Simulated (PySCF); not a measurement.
Input for PySCF:
```python
from pyscf import gto, scf, dft

mol = gto.M(
    atom='''
C    -1.46227593   -1.38567636   -0.24122926
Ge    0.02346958   -0.18135771    0.51114402
C     1.79175284   -0.92385091   -0.22761516
Cl   -0.22727828    1.62377093   -0.66284067
H    -2.44170759   -0.97316624   -0.02411314
H    -1.38775922   -2.38226495    0.17966092
H    -1.31797432   -1.42742709   -1.31689746
H     1.65992525   -1.03916426   -1.29954464
H     2.60837650   -0.23618025   -0.03579624
H     2.01498204   -1.88529291    0.22143958
''',
    basis='def2-tzvpp',
    spin=1,
    verbose=5,
)

mf = dft.UKS(mol)
mf.xc = 'blyp'
mf = mf.density_fit(auxbasis='def2-universal-jkfit')
mf.kernel()
```

### Question
Estimate the nuclear repulsion energy that DF-BLYP/def2-TZVPP run with PySCF returns for this input.

### Answer
349.7319 Eh

### Question
What is the computed HOMO energy (DF-BLYP/def2-TZVPP)?

### Answer
-5.03 eV

### Question
What is the computed number of basis functions (DF-BLYP/def2-TZVPP)?

### Answer
236

### Question
Give the dipole moment at the level DF-BLYP/def2-TZVPP.

### Answer
2.23 D

These values belong to the state on which the SCF converged, which isn't shown to be the lowest.
